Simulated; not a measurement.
Relaxation of a periodic cell of 33 atoms, B₁₇N₁₆ (surface hBN monolayer, adsorbate B), to a largest force component of 0.03 eV/Å in at most 60 steps.

These are results of an electronic-structure code, DFT PBE-D3(BJ), scalar-relativistic, plane waves, PAW, not measurements. Settings: cutoff 420 eV, k mesh 2x2x1, gaussian smearing 0.02 eV, spin collinear.

```xyz
33
Lattice="10.0400 0.0000 0.0000 -5.0200 8.6949 0.0000 0.0000 0.0000 13.0000" Properties=species:S:1:pos:R:3
B 0.000 0.000 1.000
N 1.255 0.725 1.000
B -1.255 2.174 1.000
N 0.000 2.898 1.000
B -2.510 4.347 1.000
N -1.255 5.072 1.000
B -3.765 6.521 1.000
N -2.510 7.246 1.000
B 2.510 0.000 1.000
N 3.765 0.725 1.000
B 1.255 2.174 1.000
N 2.510 2.898 1.000
B 0.000 4.347 1.000
N 1.255 5.072 1.000
B -1.255 6.521 1.000
N 0.000 7.246 1.000
B 5.020 0.000 1.000
N 6.275 0.725 1.000
B 3.765 2.174 1.000
N 5.020 2.898 1.000
B 2.510 4.347 1.000
N 3.765 5.072 1.000
B 1.255 6.521 1.000
N 2.510 7.246 1.000
B 7.530 0.000 1.000
N 8.785 0.725 1.000
B 6.275 2.174 1.000
N 7.530 2.898 1.000
B 5.020 4.347 1.000
N 6.275 5.072 1.000
B 3.765 6.521 1.000
N 5.020 7.246 1.000
B 6.279 1.508 2.580
```

Where does it end, and by what steps?

The forces met the threshold. The force dipped under the threshold on the way, but the program's further checks kept it going. Limits of this set-up: slab without dipole correction, a typed lattice constant that wasn't relaxed here. After 9 steps the energy has fallen by 0.679 eV; B33 moved furthest, 0.42 Å.

| step | energy less start (eV) | largest force component (eV/Å) | accepted |
| --- | --- | --- | --- |
| 0 | 0.0000 | 2.183 | yes |
| 1 | -0.5013 | 1.656 | yes |
| 2 | -0.6099 | 0.489 | yes |
| 3 | -0.6604 | 0.273 | yes |
| 4 | -0.6700 | 0.230 | yes |
| 5 | -0.6736 | 0.161 | yes |
| 6 | -0.6686 | 0.414 | no |
| 7 | -0.6776 | 0.070 | yes |
| 8 | -0.6787 | 0.024 | yes |
| 9 | -0.6787 | 0.024 | yes |

```xyz
33
Lattice="10.0400 0.0000 0.0000 -5.0200 8.6949 0.0000 0.0000 0.0000 13.0000" Properties=species:S:1:pos:R:3
B 0.004 0.009 0.976
N 1.255 0.736 0.962
B -1.259 2.199 1.020
N 0.001 2.910 0.935
B -2.507 4.361 0.994
N -1.253 5.085 0.916
B -3.765 6.529 0.961
N -2.510 7.258 0.950
B 2.506 0.009 0.976
N 3.767 0.734 1.032
B 1.255 2.186 0.941
N 2.510 2.910 0.935
B -0.002 4.359 0.917
N 1.255 5.083 0.903
B -1.262 6.526 0.925
N -0.003 7.250 0.936
B 4.988 -0.019 1.044
N 6.275 0.698 1.239
B 3.769 2.199 1.020
N 5.004 2.927 1.085
B 2.512 4.359 0.917
N 3.763 5.085 0.916
B 1.255 6.525 0.927
N 2.513 7.250 0.936
B 7.562 -0.019 1.044
N 8.784 0.734 1.031
B 6.275 2.252 1.397
N 7.546 2.927 1.084
B 5.017 4.361 0.994
N 6.275 5.088 0.996
B 3.772 6.526 0.925
N 5.020 7.258 0.950
B 6.276 1.146 2.796
```

Whether the end is a true minimum wasn't checked by a vibrational analysis.

Run time: 2.1 min on 4 threads of Intel(R) Xeon(R) Platinum 8259CL CPU @ 2.50GHz (Skylake/Cascade Lake), with other jobs on the host, peak memory 2.8 GiB.
